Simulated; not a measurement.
Reaction (redistribution): `CN[SiH2][AsH2]` + `[SiH3]C[SeH]` → `[SiH3]C[AsH2]` + `CN[SiH2][SeH]`

Calculated with an electronic-structure code (gas phase, PBE0-D4/def2-TZVP geometries, no zero-point term in ΔE). CCSD(T)/CBS adds triple-zeta CCSD(T) − MP2 to the extrapolated MP2 energy (def2 sets, frozen cores). Functionals use def2-TZVPP. For As, Se outer-core shells are correlated without core-valence functions, which leaves a few kJ/mol of doubt a bond. Scalar relativity is left out up to krypton. One conformer a species, not always the lowest.

`CN[SiH2][AsH2]`:

Cartesian coordinates in Å:
```
C -0.935 -0.513 1.619
N -0.229 0.209 0.581
Si 0.230 -0.502 -0.911
As 1.627 0.927 -2.167
H -0.724 -0.085 2.603
H -0.591 -1.550 1.639
H -2.024 -0.530 1.481
H -0.385 1.204 0.597
H -0.900 -0.862 -1.824
H 0.951 -1.768 -0.607
H 0.614 2.063 -2.084
H 2.367 1.407 -0.926
```

`[SiH3]C[SeH]`:

```xyz
9

Si    0.593    0.817   -0.406
C     0.028   -0.924   -0.007
Se   -1.845   -0.951    0.559
H    -0.208    1.361   -1.530
H     2.035    0.824   -0.780
H     0.409    1.678    0.792
H     0.056   -1.543   -0.907
H     0.646   -1.407    0.751
H    -1.714    0.145    1.529
```

`[SiH3]C[AsH2]`:

Z-matrix (Å, degrees):
```
Si
C 1 1.867
H 1 1.487 2 109.7
H 1 1.491 2 111.7 3 120.3
H 1 1.487 2 109.7 3 -119.5
As 2 1.981 1 114.3 3 59.8
H 2 1.093 1 111.0 3 -60.9
H 2 1.093 1 111.0 3 -179.5
H 6 1.526 2 95.8 1 -45.9
H 6 1.526 2 95.8 1 46.2
```

`CN[SiH2][SeH]`:

Z-matrix (Å, degrees):
```
C
N 1 1.449
H 1 1.097 2 113.3
H 1 1.093 2 110.7 3 122.2
H 1 1.093 2 109.5 3 -119.8
Si 2 1.707 1 123.3 3 84.1
H 2 1.008 1 113.7 3 -68.3
Se 6 2.295 2 117.1 1 -58.8
H 6 1.484 2 109.6 1 55.8
H 6 1.482 2 106.4 1 178.2
H 8 1.469 6 93.5 2 -68.2
```

Task: Is it downhill or uphill in electronic energy at CCSD(T)/CBS, and by how much? (An estimate is asked.)

Result: the program gave: Downhill: ΔE = -65.6 kJ/mol.

Task: What do these levels give: revPBE-D4, PBE0-D4, BHLYP-D4, CAM-B3LYP-D4, PBE-QIDH, BHLYP, CCSD/def2-SVP, CCSD(T)/def2-SVP, HF/def2-TZVPP, CCSD/def2-TZVPP, CCSD(T)/def2-TZVPP, HF/def2-QZVPP? (Estimate.)

Result: Computed: revPBE-D4 -60.6, PBE0-D4 -62.6, BHLYP-D4 -66.0, CAM-B3LYP-D4 -64.1, PBE-QIDH -65.4, BHLYP -64.8, CCSD/def2-SVP -64.9, CCSD(T)/def2-SVP -64.5, HF/def2-TZVPP -68.0, CCSD/def2-TZVPP -64.6, CCSD(T)/def2-TZVPP -64.3, HF/def2-QZVPP -68.3 kJ/mol.

Task: What do rigid-rotor, harmonic-oscillator terms from PBE0-D4/def2-TZVP frequencies (298.15 K, 1 bar) make of the CCSD(T)/CBS value? (Estimate.)

Result: the program gave: ΔZPE = +1.8 kJ/mol, ΔH = -64.6 kJ/mol, ΔS = -5 J/(mol·K), ΔG = -63.1 kJ/mol.

Largest T1 diagnostic among the species: 0.011.

From BLYP to BHLYP (50 % exact exchange), in def2-TZVPP and without D4, ΔE moves by −5.1 kJ/mol. Leaving LDA and LC-ωPBE aside and taking each functional with its dispersion term where it has one, the values, not all of them listed here, spread over 5.6 kJ/mol, from BHLYP-D4 to PBE-D4.

Wall times of runs on species here (9 to 12 atoms): revPBE-D4/def2-TZVPP single point (4 runs), 1.9 to 3.1 s each; LC-wPBE/def2-TZVPP single point (4 runs), 2.4 to 4.2 s each; BHLYP-D4/def2-TZVPP single point (4 runs), 2.6 to 6 s each; B3LYP-D4/def2-TZVPP single point (4 runs), 4 to 8 s each; PBE0-D4/def2-TZVP relaxation (4 runs), 26 to 49 s each; PBE0-D4/def2-TZVP vibrational analysis (4 runs), 2.1 to 3.5 min each. They ran on 2 to 4 threads of Arm Neoverse V1 or Intel Xeon at 2.8 GHz. The hosts were shared with other jobs. The program was a development build.
